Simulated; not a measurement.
trans-Hf(py)2Cl4 (C₁₀H₁₀Cl₄HfN₂). Total charge 0; singlet. Geometry r2SCAN-D4/def2-SVP.

```xyz
27

C     0.1724   -2.7518   -1.6788
C     0.6363   -3.7278   -2.5559
C     1.8249   -3.4980   -3.2520
C     2.5086   -2.2983   -3.0441
C     1.9822   -1.3718   -2.1489
C    -1.7057    2.5282    1.0571
C    -2.2278    3.4953    1.9110
C    -1.8293    3.4985    3.2493
C    -0.9218    2.5313    3.6863
C    -0.4461    1.5953    2.7728
Cl   -0.5578   -1.7286    1.6163
Cl    0.5319    1.7872   -1.5589
Cl   -2.1867   -0.2518   -1.0279
Cl    2.2227    0.1915    0.9754
Hf    0.0025   -0.0001    0.0015
N     0.8349   -1.5963   -1.4804
N    -0.8318    1.5961    1.4825
H    -0.7528   -2.8827   -1.1107
H     0.0680   -4.6510   -2.6860
H     2.2140   -4.2457   -3.9489
H     3.4413   -2.0750   -3.5662
H     2.4789   -0.4180   -1.9505
H    -1.9863    2.4821    0.0011
H    -2.9354    4.2316    1.5243
H    -2.2217    4.2464    3.9441
H    -0.5814    2.4950    4.7232
H     0.2662    0.8183    3.0643
```

In the def2 sets Hf takes a core potential; there is no spin–orbit coupling. B3LYP takes the VWN-RPA correlation. Single mean-field runs in def2-TZVP are fitted with def2-universal-jkfit. The restricted singlet is unstable towards broken spin symmetry in Hartree–Fock (as tested in another run); at PBE-D4/def2-SVP, PBE-D4/def2-TZVP, r2SCAN-D4/def2-TZVP, B3LYP-D4/def2-TZVP and others this wasn't settled. Another isomer (singlet) lies 0.06 eV lower at PBE0-D4/def2-TZVP; other spin states weren't run for this one.

Estimate the orbital energies around the gap (eV) with PBE-D4/def2-SVP, PBE-D4/def2-TZVP, r2SCAN-D4/def2-TZVP, B3LYP-D4/def2-TZVP, PBE0-D4/def2-SVP.


| orbital | PBE-D4/def2-SVP | PBE-D4/def2-TZVP | r2SCAN-D4/def2-TZVP | B3LYP-D4/def2-TZVP | PBE0-D4/def2-SVP |
| --- | --- | --- | --- | --- | --- |
| HOMO−13 | -8.29 | -8.35 | -8.63 | -9.27 | -9.58 |
| HOMO−12 | -8.05 | -8.11 | -8.48 | -9.26 | -9.58 |
| HOMO−11 | -7.68 | -7.76 | -8.13 | -8.96 | -9.23 |
| HOMO−10 | -7.54 | -7.55 | -7.79 | -8.50 | -8.71 |
| HOMO−9 | -7.47 | -7.47 | -7.78 | -8.49 | -8.70 |
| HOMO−8 | -7.24 | -7.39 | -7.78 | -8.38 | -8.64 |
| HOMO−7 | -7.24 | -7.39 | -7.67 | -8.24 | -8.52 |
| HOMO−6 | -7.01 | -7.10 | -7.45 | -8.14 | -8.39 |
| HOMO−5 | -7.00 | -7.09 | -7.44 | -8.13 | -8.38 |
| HOMO−4 | -6.91 | -7.01 | -7.38 | -8.08 | -8.32 |
| HOMO−3 | -6.58 | -6.69 | -7.03 | -7.68 | -7.89 |
| HOMO−2 | -6.44 | -6.56 | -6.92 | -7.62 | -7.84 |
| HOMO−1 | -6.44 | -6.56 | -6.92 | -7.62 | -7.83 |
| HOMO | -5.93 | -6.07 | -6.42 | -7.11 | -7.31 |
| LUMO | -3.02 | -3.09 | -3.00 | -2.43 | -2.23 |
| LUMO+1 | -3.01 | -3.08 | -2.99 | -2.43 | -2.23 |
| LUMO+2 | -2.19 | -2.24 | -2.08 | -1.50 | -1.28 |
| LUMO+3 | -2.12 | -2.17 | -2.00 | -1.41 | -1.19 |
| LUMO+4 | -1.63 | -1.72 | -1.56 | -1.03 | -0.79 |
| LUMO+5 | -1.61 | -1.70 | -1.54 | -1.00 | -0.77 |

Wall-clock times with 27 atoms in the input: PBE-D4/def2-SVP single point, 2.8 s; PBE0-D4/def2-SVP single point, 3.2 s; r2SCAN-D4/def2-TZVP single point, 4 s; B3LYP-D4/def2-TZVP single point, 4.2 s; PBE-D4/def2-TZVP single point, 6 s. They ran on one NVIDIA H100 GPU, with 2 threads of AMD EPYC 7R13. Launch command: `dft run in.yaml --threads 2 --pin off --events-out ev --progress --plain --max-ram 22528MiB --backend cuda --devices 0, --max-vram 18GiB`. The times give a sense of scale, and aren't a controlled comparison. The hosts and some GPUs were shared, so the times are rough. The program was a development build.
